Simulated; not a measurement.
Reactions of AlFH$_{2}$Se (`[F][AlH][SeH]`).

Isolated molecules relaxed with PBE0-D4/def2-TZVP; ΔE leaves out vibrations. CCSD(T)/CBS adds triple-zeta CCSD(T) − MP2 to the extrapolated MP2 energy (def2 sets, frozen cores). This one scheme is used for every species. For Se outer-core shells are correlated without core-valence functions, which leaves a few kJ/mol of doubt a bond. Scalar relativity is left out up to krypton. Each species was taken in one conformer, which may not be the lowest. Close contacts that the SMILES don't draw, and that count in the energies: Se···Al 2.70 Å in `[AlH2][CH2][SiH2][SeH]`.

Problem. Order these by ΔE at CCSD(T)/CBS, lowest first. (Best estimate.)
A. `[F][AlH][SeH]` + `BC` → `C[BH][AlH][F]` + H₂Se
B. `[F][AlH][SeH]` + `[AlH2][CH2][SiH3]` → `[AlH2][CH2][SiH2][SeH]` + `[F][AlH2]`
C. `[F][AlH][SeH]` + `C=C(S)CF` → `C=C(S)C[SeH]` + `[F][AlH][F]`
D. `[F][AlH][SeH]` + `[AlH2][B]1[SiH2][Se]1` → `[AlH2][AlH][SeH]` + `FB1[SiH2][Se]1`
E. `[F][AlH][SeH]` + `BC=C` → `C=CB[SeH]` + `[F][AlH2]`
F. `[F][AlH][SeH]` + `[AlH3]` → `[AlH2][AlH][SeH]` + H–F
G. `[F][AlH][SeH]` + `C#CB(C)CCl` → `Cl[CH2][AlH][SeH]` + `C#CB(C)F`
H. `[F][AlH][SeH]` + `[AlH2][CH2]Cl` → `Cl[CH2][AlH][SeH]` + `[F][AlH2]`

Solution. C (-26.7 kcal/mol), H (-2.8 kcal/mol), B (+5.4 kcal/mol), E (+7.8 kcal/mol), G (+12.7 kcal/mol), D (+19.1 kcal/mol), A (+37.6 kcal/mol), F (+41.6 kcal/mol).

Largest T1 diagnostic: 0.016, for `[AlH2][B]1[SiH2][Se]1`.

Wall-clock times of runs on species here (2 to 12 atoms): PBE0-D4/def2-TZVP relaxation (21 runs), 0.76 s to 2 min each; PBE0-D4/def2-TZVP vibrational analysis (17 runs), 1.2 s to 3.2 min each. They ran on 2 to 4 threads of various AMD EPYC, Arm Neoverse and Intel Xeon processors (where recorded). Some hosts were shared, and the program was a development build.
